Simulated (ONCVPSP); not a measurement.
americium: excitation energies, all-electron against ONCV

| Quantity | Value |
| --- | --- |
| Element | americium |
| Generator | ONCVPSP 4.0.1 |
| Type | optimised norm-conserving Vanderbilt (ONCV) |
| Functional | PBE |
| Relativity | scalar-relativistic |
| Frozen core | [Xe] 4f14 5d10 5f6 |
| Valence charge | 11 |
| Reference configuration | 6s2 6p6 6d1 7s2 |
| Partial waves | 6s+7s: rc 2.15 bohr, ncon 4, nbas 7, qcut 5 1/bohr, 2 projectors; 6p: rc 2.90 bohr, ncon 4, nbas 9, qcut 5.2 1/bohr, 3 projectors, debl 3.7 Ha; 6d: rc 4.00 bohr, ncon 4, nbas 8, qcut 4.5 1/bohr, 3 projectors, debl 3.4 Ha |
| Local potential | polynomial inside 2.10 bohr (lpopt 1, dvloc0 0 Ha) |
| Core correction | Teter function, fcfact 1.75, rcfact 1.45 |

Energies are relative to the spin-unpolarised reference configuration 6s2 6p6 6d1 7s2; without spin polarisation the order of configurations can differ from experiment. Not all tests gave a result: 1 of 4 tests not solved or not reliable.

```tsv
valence configuration	charge	ΔE all-electron (eV)	error AE − PS (meV)
6s2 6p6 6d1 7s1	+1	7.033	-17
6s2 6p6 6d1 7s0	+2	19.676	-76
6s2 6p5 6d1 7s2	+1	29.908	-465
```

Levels in the configuration 6s2 6p6 6d1 7s0:

```json
{"level": "6s", "all-electron (eV)": "-67.761", "pseudo (eV)": "-68.312"}
{"level": "6p", "all-electron (eV)": "-39.002", "pseudo (eV)": "-39.420"}
{"level": "6d", "all-electron (eV)": "-14.476", "pseudo (eV)": "-14.574"}
```

Cost: the ONCVPSP run behind this took 8.9 s (wall time) on one thread (processor not recorded).
